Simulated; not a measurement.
Polarisability of neutral fermium, [Rn] 5f12 7s2, at imaginary frequency. Method: scalar-relativistic Kohn-Sham, LB94 model potential, spin-unpolarised, spherical densities, finite nucleus; Fermi nuclear charge, rms radius 5.89 fm (estimated from 0.836 A^(1/3) + 0.57 fm); computed with a radial shooting solver on a logarithmic mesh with Libxc functionals. Response by self-consistent Sternheimer equations with the Hartree and adiabatic LDA kernel, the relativistic mass of each level held fixed and spin-orbit coupling left out.

| w (hartree) | alpha1(iw) (bohr^3) |
|---|---|
| 0.00266 | 79.45 |
| 0.0143 | 78.97 |
| 0.0360 | 76.40 |
| 0.0697 | 69.23 |
| 0.118 | 56.39 |
| 0.186 | 40.90 |
| 0.280 | 27.33 |
| 0.413 | 17.72 |
| 0.605 | 11.55 |
| 0.892 | 7.601 |
| 1.35 | 4.882 |
| 2.12 | 2.892 |
| 3.59 | 1.468 |
| 6.94 | 0.5610 |
| 17.5 | 0.1241 |

Static values: alpha1 = 79.47 bohr^3 (11.78 angstrom^3; uncoupled 139.4). C6 = 980.7, triple-dipole C9 = 54060 atomic units. One-pole (London) frequency 4 C6 / (3 alpha1^2) = 0.207 hartree, against 0.279 for minus the highest occupied eigenvalue. Recommended static value: 113 bohr^3 (Schwerdtfeger and Nagle, 2023 table).

Beside tabulated values, note that spin-unpolarised runs miss the spin-polarisation part of the exchange energy of open shells.

Timing: the calculation behind this took 2.1 s (wall time) on one thread (processor not recorded).
